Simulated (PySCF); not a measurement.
The aim was a calculation of H$_{5}$NOSi (SMILES N[SiH2]O), singlet, geometry from GFN2-xTB with CASSCF(6,4)/STO-3G (PySCF).

The PySCF input:
```python
from pyscf import gto, scf, mcscf
import numpy

mol = gto.M(
    atom='''
Si   -0.356417   -0.322180   -0.007987
N     1.316189   -0.688897    0.118564
O    -0.581642    1.296211   -0.099415
H    -0.991558   -0.838510    1.201633
H    -0.832482   -0.954064   -1.235695
H     1.905782   -0.499534   -0.675753
H     1.798942   -0.421924    0.961233
H    -1.451030    1.677138   -0.174217
''',
    basis='sto-3g',
    charge=0,
    spin=0,
    verbose=4,
)

mf = scf.RHF(mol)
mf.kernel()
mc = mcscf.CASSCF(mf, 4, 6)
mc.fix_spin_(ss=0.0)
mc.max_cycle_macro = 1
mc.kernel()
occ = numpy.linalg.eigvalsh(mc.fcisolver.make_rdm1(mc.ci, mc.ncas, mc.nelecas))[::-1]
ss = mc.fcisolver.spin_square(mc.ci, mc.ncas, mc.nelecas)[0]
print('natural occupations', occ.round(4), ' <S^2>', round(ss, 4))
```

The log (banner, timings and long lists left out):

```
******** <class 'pyscf.mcscf.mc1step.CASSCF'> ********
CAS (3e+3e, 4o), ncore = 14, nvir = 6
max_cycle_macro = 1
max_cycle_micro = 4
conv_tol = 1e-07
conv_tol_grad = None
orbital rotation max_stepsize = 0.02
orbital rotation threshold for CI restart = 0.01
augmented hessian ah_max_cycle = 30
augmented hessian ah_conv_tol = 1e-12
augmented hessian ah_linear dependence = 1e-14
augmented hessian ah_level shift = 1e-08
augmented hessian ah_start_tol = 2.5
augmented hessian ah_start_cycle = 3
augmented hessian ah_grad_trust_region = 3
kf_trust_region = 3
kf_interval = 4
ci_response_space = 4
ci_grad_trust_region = 3
with_dep4 0
natorb = False
canonicalization = True
sorting_mo_energy = False
ao2mo_level = 2
internal_rotation = False
******** <class 'pyscf.fci.addons.SpinPenaltyFCISolver'> ********
max. cycles = 50
conv_tol = 1e-08
davidson only = True
linear dependence = 1e-12
level shift = 0.001
max iter space = 12
nroots = 1
pspace_size = 400
spin = None
CASCI E = -416.109298830375  S^2 = 0.0000000
Set conv_tol_grad to 0.000316228
macro iter   1 ( 21 JK    4 micro), CASSCF E = -416.113885863860  dE = -4.58703348e-03  S^2 = 0.0000000
               |grad[o]|=0.00497  |grad[c]|=0.0461  |ddm|=0.053  |maxRot[o]|=  0.3
1-step CASSCF not converged,   1 macro ( 21 JK   4 micro) steps
CASSCF canonicalization
Density matrix diagonal elements [1.99385624 1.99908124 1.99713467 0.00992784]
CASSCF energy = -416.113885863860
CASCI E = -416.113885863860  E(CI) = -8.78796000750589  S^2 = 0.0000000
natural occupations [1.9997 1.9991 1.9915 0.0098]  <S^2> 0.0
```

Why isn't this the intended calculation, and what should change?

max_cycle_macro is too small. The run doesn't converge: `1-step CASSCF not converged,   1 macro ( 21 JK   4 micro) steps`. Mend: leave the default.
```diff
 mc.fix_spin_(ss=0.0)
-mc.max_cycle_macro = 1
 mc.kernel()
```
The mended run converges to -416.12042 Eh.
